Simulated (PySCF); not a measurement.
Spectrum to structure. Computed with TDDFT CAM-B3LYP/def2-SVPD, vertical, gas phase, core orbitals frozen in the response in PySCF 2.14.0, density-fitted response routines. Geometries: GFN2-xTB, one conformer each.

| state | E (eV) | f | main configurations (H = HOMO, L = LUMO) |
| --- | --- | --- | --- |
| S1 | 6.47 | 0.0019 | H→L (78%), H-2→L (9%) |
| S2 | 6.75 | 0.0020 | H-1→L+1 (66%), H→L+2 (20%) |
| S3 | 6.85 | 0.0044 | H→L+1 (46%), H-1→L+2 (32%) |
| S4 | 6.90 | 0.0025 | H-1→L (81%) |
| S5 | 7.31 | 0.054 | H-2→L (35%), H-2→L+1 (15%), H→L+5 (12%) |
| S6 | 7.32 | 0.0061 | H-2→L (36%), H-2→L+1 (26%), H→L+1 (11%) |
| S7 | 7.44 | 0.0046 | H→L+2 (34%), H→L+4 (28%), H-1→L+1 (8%) |
| S8 | 7.57 | 0.0091 | H→L+3 (45%), H→L+5 (17%), H-1→L+4 (14%) |

Triplets computed (Tamm–Dancoff): 6.16, 6.45, 6.54 eV.

Task: Which structure fits?
A. `[H]/N=C1/C[C@@H](F)[C@@H]1CC`
B. `N#C/C=C\N([SiH3])[SiH2]F`
C. `F[SiH]1N[SiH2]N[SiH2]N1`

Result: C. Its S1, at 6.47 eV, is the highest among the candidates; the nearest of the others has S1 at 5.37 eV. S1 is HOMO→LUMO (78%), HOMO-2→LUMO (9%). Löwdin shares by element: HOMO nitrogen 32% or more, silicon 22% or more, hydrogen 8% or more (atoms not listed hold the other 37%); LUMO silicon 45% or more, hydrogen 16% or more, nitrogen 9% or more (atoms not listed hold the other 30%). At the same level the other candidates give, for their lowest levels:
- `N#C/C=C\N([SiH3])[SiH2]F`: 5.37 eV (f 0.352); 5.50 eV (f 0.000); 5.94 eV (f 0.000); 6.22 eV (f 0.009); 6.82 eV (f 0.001); T1 3.48 eV; HOMO -8.18, LUMO 0.03 eV
- `[H]/N=C1/C[C@@H](F)[C@@H]1CC`: 5.09 eV (f 0.002); 7.07 eV (f 0.041); 7.57 eV (f 0.010); 7.78 eV (f 0.117); 7.85 eV (f 0.033); T1 4.40 eV; HOMO -8.73, LUMO 0.74 eV

Time and hardware: 3 timed runs behind this (TDDFT CAM-B3LYP/def2-SVPD; inputs of 15 to 18 atoms) needed 43 s to 2.8 min of wall time each, on one thread of AMD EPYC (where recorded). Some hosts were shared with other jobs, which can slow a run.
